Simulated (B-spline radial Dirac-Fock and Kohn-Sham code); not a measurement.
**How the binding energies of Rn³⁸⁺ add up**

System: Rn³⁸⁺, configuration 1s2 2s2 2p6 3s2 3p6 3d10 4s2 4p6 4d10 4f2; nuclear rms radius 5.6915 fm (A = 222).

Level of theory: Dirac-Fock energy differences between relaxed states, corrected for Breit and QED terms; a radial finite-basis atomic code. Correlation energy is missing from these numbers. Energies are counted from the vacuum level.

All terms are in eV, carry their sign (relaxation lowers the binding energy) and add up to the binding energy; ⟨r⟩ is the mean radius of the orbital in the initial state.

```
  subshell  −ε (Koopmans)  relaxation    Gaunt  retardation      QED  binding energy  ⟨r⟩ (bohr)
    K (1s)       100625.7      -73.28  -420.90        40.16  -201.81         99969.9       0.015
   L1 (2s)        19747.8      -34.09   -50.29         3.88   -31.99         19635.3       0.063
L2 (2p1/2)        19026.7      -39.36   -84.90         8.64    -1.56         18909.5       0.051
L3 (2p3/2)        16273.2      -34.55   -56.00        12.77    -3.86         16191.6       0.060
   M1 (3s)         6072.2      -11.52   -10.25         0.78    -7.60          6043.7       0.162
M2 (3p1/2)         5749.3      -12.65   -17.10         1.48    -0.59          5720.4       0.152
M3 (3p3/2)         5111.6      -10.83   -11.07         2.61    -1.04          5091.2       0.169
M4 (3d3/2)         4596.6      -13.39    -7.73         0.71     0.54          4576.7       0.146
M5 (3d5/2)         4464.4      -12.71    -5.52         0.77     0.20          4447.2       0.151
   N1 (4s)         2513.2       -2.13    -2.99         0.28    -2.24          2506.1       0.338
N2 (4p1/2)         2367.9       -2.25    -4.84         0.46    -0.16          2361.1       0.336
N3 (4p3/2)         2180.4       -1.84    -3.08         0.79    -0.30          2175.9       0.362
N4 (4d3/2)         1945.3       -2.05    -2.00         0.23     0.15          1941.6       0.354
N5 (4d5/2)         1907.8       -1.89    -1.38         0.26     0.05          1904.8       0.361
 N6,7 (4f)         1635.5       -2.28    -0.23         0.06     0.11          1633.2       0.338
```

For the deepest level, K (1s), the Breit terms make up -0.381 % of the binding energy, QED -0.202 % and orbital relaxation -0.073 %.

Spin-orbit splittings: 2p 2717.9 eV, 3p 629.2 eV, 3d 129.6 eV, 4p 185.1 eV, 4d 36.85 eV.

Going to the tabulated ground configuration of the next ion removes an electron from N6,7 (4f), computed at 1633.2 eV. NIST lists 1660 ± 90 eV as the ionisation energy of this species (theoretical), +26.81 eV from the computed value, within the stated uncertainty.
